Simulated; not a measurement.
Rn XLVI, 41 electrons, occupied as [Kr] 4d5.

All-electron calculation, scalar-relativistic Kohn-Sham, SCAN, spin-polarised, spherical densities, finite nucleus; open shells are filled with parallel spins first (spin-orbit coupling, left out, can overturn this in heavy ions); meta-GGA in the generalised Kohn-Sham scheme; Fermi nuclear charge, rms radius 5.6915 fm. Program: a radial shooting solver on a logarithmic mesh with Libxc functionals.

Energy parts (hartree):
| part | energy |
|---|---|
| total | -22197.9647 |
| kinetic | 25632.4387 |
| electron-nucleus | -52274.9982 |
| Hartree | 4778.4136 |
| exchange-correlation | -333.8189 |

Orbitals (lengths in bohr, moments of r in powers of bohr; <r^-3> diverges for s and p1/2):
| orbital | occ. | eigenvalue (hartree) | <r> | <r^4> | <r^-3> | <r^2> |
|---|---|---|---|---|---|---|
| 1s up | 1 | -3704.973 | 0.01504 | 2.787e-07 | - | 0.0003153 |
| 1s down | 1 | -3704.956 | 0.01504 | 2.787e-07 | - | 0.0003153 |
| 2s up | 1 | -740.7249 | 0.06321 | 0.00003925 | - | 0.004746 |
| 2s down | 1 | -740.5277 | 0.06321 | 0.00003926 | - | 0.004746 |
| 2p up | 3 | -640.1898 | 0.05797 | 0.00003369 | 35880 | 0.004115 |
| 2p down | 3 | -639.9930 | 0.05797 | 0.00003369 | 35890 | 0.004114 |
| 3s up | 1 | -239.9760 | 0.1615 | 0.001335 | - | 0.02985 |
| 3s down | 1 | -239.8449 | 0.1615 | 0.001330 | - | 0.02982 |
| 3p up | 3 | -211.2599 | 0.1639 | 0.001503 | 8704 | 0.03112 |
| 3p down | 3 | -211.1050 | 0.1638 | 0.001496 | 8707 | 0.03107 |
| 3d up | 5 | -184.2882 | 0.1484 | 0.001131 | 1021 | 0.02565 |
| 3d down | 5 | -184.0549 | 0.1483 | 0.001126 | 1021 | 0.02562 |
| 4s up | 1 | -107.8814 | 0.3290 | 0.02056 | - | 0.1217 |
| 4s down | 1 | -107.0498 | 0.3294 | 0.02068 | - | 0.1220 |
| 4p up | 3 | -97.39356 | 0.3426 | 0.02478 | 2780 | 0.1328 |
| 4p down | 3 | -96.58508 | 0.3431 | 0.02497 | 2768 | 0.1332 |
| 4d up | 5 | -86.64240 | 0.3415 | 0.02588 | 319.3 | 0.1333 |

The highest occupied level is 4d up at -2357.7 eV. For comparison, the ionisation energy in NIST's Atomic Spectra Database is 2357 eV (theoretical). In exact Kohn-Sham theory the highest level is minus the ionisation energy, but local and semilocal functionals leave it too shallow, through self-interaction and a potential that decays too fast; potentials with the right tail come closer. The density falls to 0.001 e/bohr^3 at r = 0.93 bohr. The spin density at the nucleus is -3.88 e/bohr^3 (1s -19.40, 2s -42.83, 3s 12.31, 4s 46.04).

Empty levels of this run are not shown, since the potential may be unsettled where no density lies.

Timing: the run behind this took 0.18 s of wall time on one thread (processor not recorded).
